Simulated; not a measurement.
Results of a calculation; reference values are marked as such.
Problem. The mean radii <r> (bohr) of the occupied orbitals of an atom or ion are listed with their occupations. Code: a radial shooting solver on a logarithmic mesh with Libxc functionals. Model: scalar-relativistic Kohn-Sham, PBE, spin-polarised, spherical densities, finite nucleus; Fermi nuclear charge, rms radius of each element as measured or else 0.836 A^(1/3) + 0.57 fm.

| orbital | occ. | <r> |
|---|---|---|
| 1s down | 1 | 0.01388 |
| 1s up | 1 | 0.01388 |
| 2s up | 1 | 0.05827 |
| 2s down | 1 | 0.05827 |
| 2p up | 3 | 0.05412 |
| 2p down | 3 | 0.05412 |
| 3s up | 1 | 0.1503 |
| 3s down | 1 | 0.1503 |
| 3p up | 3 | 0.1543 |
| 3p down | 3 | 0.1543 |
| 3d up | 5 | 0.1403 |
| 3d down | 5 | 0.1403 |
| 4s up | 1 | 0.3260 |
| 4s down | 1 | 0.3260 |
| 4p up | 3 | 0.3506 |
| 4p down | 3 | 0.3506 |
| 4d up | 5 | 0.3642 |
| 4d down | 5 | 0.3642 |
| 4f up | 7 | 0.3622 |
| 4f down | 7 | 0.3622 |
| 5s up | 1 | 0.6826 |
| 5s down | 1 | 0.6820 |
| 5p up | 3 | 0.7685 |
| 5p down | 3 | 0.7676 |
| 5d up | 5 | 0.9076 |
| 5d down | 5 | 0.9060 |
| 6s up | 1 | 1.506 |
| 6s down | 1 | 1.510 |
| 6p up | 3 | 1.844 |
| 6p down | 3 | 1.856 |
| 5f up | 2 | 1.539 |
| 7s up | 1 | 3.740 |
| 7s down | 1 | 3.787 |

Name the element and its charge. Open shells, if any, are filled with parallel spins first.

Solution. Z = 91, protactinium, charge +1: Pa+ in [Rn] 5f2 7s2. The 1s radius gives Z: for a bare nucleus <r> = (2 gamma + 1)/(2Z) with gamma = sqrt(1 - (Z/c)^2), 0.01371 bohr for Z = 91, and screening makes it slightly larger (0.01388 here). The occupations add up to 90, and the charge is Z minus that.

Cost: the calculation behind this took 0.36 s of wall time on one thread (processor not recorded).
